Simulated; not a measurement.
Species: As2+. Configuration: [Ar] 3d10 4s2 4p1.

All-electron calculation, Dirac Kohn-Sham, BLYP, spin-unpolarised, spherical densities, point nucleus; open shells fill j = l - 1/2 first. Program: a radial shooting solver on a logarithmic mesh with Libxc functionals.

Energy parts (eV):
part                       energy
total                  -61507.644
kinetic                 62900.436
electron-nucleus      -147812.320
Hartree                 25678.031
exchange-correlation    -2273.791

Orbitals (lengths in bohr, moments of r in powers of bohr):
orbital,occ.,eigenvalue (eV),<r^2>,small-component weight
1s1/2,2,-11740.34,0.002786,1.43e-02
2s1/2,2,-1507.704,0.04843,2.78e-03
2p1/2,2,-1349.602,0.03745,2.78e-03
2p3/2,4,-1313.005,0.03892,2.72e-03
3s1/2,2,-211.1491,0.4126,6.49e-04
3p1/2,2,-158.0476,0.4374,5.98e-04
3p3/2,4,-153.0113,0.4527,5.82e-04
3d3/2,4,-62.1403,0.5713,4.57e-04
3d5/2,6,-61.4080,0.5793,4.52e-04
4s1/2,2,-33.3794,3.717,9.41e-05
4p1/2,1,-22.8765,5.212,6.85e-05
4p3/2,0,-22.4733,5.364,6.69e-05

The highest occupied level is 4p1/2 at -22.876 eV. For comparison, the ionisation energy in NIST's Atomic Spectra Database is 28.35 eV (measured). In exact Kohn-Sham theory the highest level is minus the ionisation energy, but local and semilocal functionals leave it too shallow, through self-interaction and a potential that decays too fast; potentials with the right tail come closer.

Beside tabulated values, note that spin-unpolarised runs miss the spin-polarisation part of the exchange energy of open shells.

Cost: the calculation behind this took 0.11 s (wall time) on one thread (processor not recorded).
